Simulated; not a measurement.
`CO[SiH](O)[GeH2][OH]` → `[GeH2]` + `CO[SiH](O)O`  (germylene formation by 1,1-elimination)

Program: an electronic-structure code. Geometries: PBE0-D4/def2-TZVP. ΔE: electronic, gas phase. CBS: MP2 limit from def2 TZ/QZ plus the TZ coupled-cluster correction, frozen cores. Functionals use def2-TZVPP. B3LYP here is the variant with VWN-RPA as its local correlation; programs differ in this. For Ge outer-core shells are correlated without core-valence functions, which leaves a few kJ/mol of doubt a bond. Scalar relativity is left out up to krypton. One conformer a species, not always the lowest.

```
               species  B3LYP-D4 energy (Eh)
`CO[SiH](O)[GeH2][OH]`           -2635.41812
              `[GeH2]`           -2078.19856
         `CO[SiH](O)O`            -557.19337
```

Q: Work out ΔE.

A: ΔE = (-2078.19856) + (-557.19337) − (-2635.41812) = 0.02619 Eh = +68.8 kJ/mol. CCSD(T)/CBS gives +78.5 kJ/mol.

Largest T1 diagnostic among the species: 0.012.

The D4 term adds +14.3 kJ/mol with B3LYP and +7.9 kJ/mol with PBE0; it sums over pairs of atoms, weighted by their polarisabilities, and B3LYP, whose exchange is more repulsive, gets the larger term. In def2-TZVPP, CCSD(T) changes the Hartree–Fock value by +47.9 kJ/mol (the triples alone add +8.2 kJ/mol) and MP2 changes it by +61.3 kJ/mol.

Wall times of runs on species here (3 to 14 atoms): PBE0-D4/def2-TZVPP single point (3 runs), 0.55 to 4.3 s each on 2 to 4 threads, plus one NVIDIA H100 GPU for one of the runs; PBE0-D4/def2-TZVP vibrational analysis (2 runs), 3 s to 2.6 min each on 2 to 4 threads. The processor was AMD EPYC 7R13 (where recorded). Some hosts and some GPUs were shared with other jobs. The program was a development build.
